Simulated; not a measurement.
`NC(F)[SiH3]` + `C[Si](F)(F)C=O` → `O=C[Si](F)(F)[SiH3]` + `CC(N)F`  (formal exchange of groups at the Si–C bond)

Gas-phase electronic energies from the program, PBE0-D4/def2-TZVP geometries. CCSD(T)/CBS adds triple-zeta CCSD(T) − MP2 to the extrapolated MP2 energy (def2 sets, frozen cores). Functionals use def2-TZVPP. B3LYP here is the variant with VWN-RPA as its local correlation; programs differ in this. One conformer a species, not always the lowest.

(1) Is it downhill or uphill in electronic energy at CCSD(T)/CBS, and by how much? (Best estimate.)

(2) What do these levels give: PBE0-D4, B3LYP-D4, ωB97X-V, B2PLYP, PBE, r2SCAN, B3LYP, MP2/def2-TZVPP, MP2/def2-QZVPP, SCS-MP2/def2-QZVPP, MP2/CBS(def2), CCSD/CBS(def2)? (Best estimate.)

Largest T1 diagnostic among the species: 0.014.

Answers

(1) The calculation gave: Uphill: ΔE = +18.9 kJ/mol.

(2) The calculation gave: PBE0-D4 13.0, B3LYP-D4 19.4, ωB97X-V 17.0, B2PLYP 20.8, PBE 11.9, r2SCAN 19.3, B3LYP 19.0, MP2/def2-TZVPP 24.0, MP2/def2-QZVPP 24.6, SCS-MP2/def2-QZVPP 22.5, MP2/CBS(def2) 25.0, CCSD/CBS(def2) 19.0 kJ/mol.

Wall times of runs on species here (10 atoms): PBE0-D4/def2-TZVPP single point (4 runs), 3.1 to 4.2 s each; CCSD(T)/def2-TZVPP single point (4 runs), 1.7 to 4.7 min each. They ran on 2 to 4 threads of Arm Neoverse V1 or Arm Neoverse V2. The hosts were shared, and the program was a development build.
